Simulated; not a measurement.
An input meant for AlCl2(CN) (AlCNCl2) (charge 0, singlet; atoms displaced at random, 0.15 Å in each coordinate).

```yaml
crystal:
  periodic: [false, false, false]
  atoms:
    - {symbol: Al, position_ang: [0.133393, 0.443956, -0.301925]}
    - {symbol: Cl, position_ang: [2.581904, 0.471111, 0.325856]}
    - {symbol: Cl, position_ang: [-0.777932, 2.211143, 0.000358]}
    - {symbol: C, position_ang: [-0.826775, -1.136665, 0.156061]}
    - {symbol: N, position_ang: [-1.324184, -2.253048, 0.132244]}
basis:
  gaussian: {orbitals: x2c-TZVPPall}
magnetization: {spin_polarized: true, initial_magnetization: 1}
hamiltonian: {xc: {name: wB97}}
scf: {lower_state_search: full}
output: {forces: true}
```

```sh
$ dft run in.yaml --threads 4 --pin off --events-out ev --progress --plain --max-ram 3916MiB
```

(1) Predict how the program answers.

Results:

(1) The input was rejected before any iteration. The number of unpaired electrons doesn't fit the electron count.
```
Error: a molecule whose nuclei and cores have a total charge of 60 cannot have a net charge of 0 together with 1 unpaired electrons
```

Time and hardware: the run behind this (5 atoms in its input) lasted 0.05 s of wall time on 4 threads of Arm Neoverse V1. The host was shared with other jobs. The program was a development build.
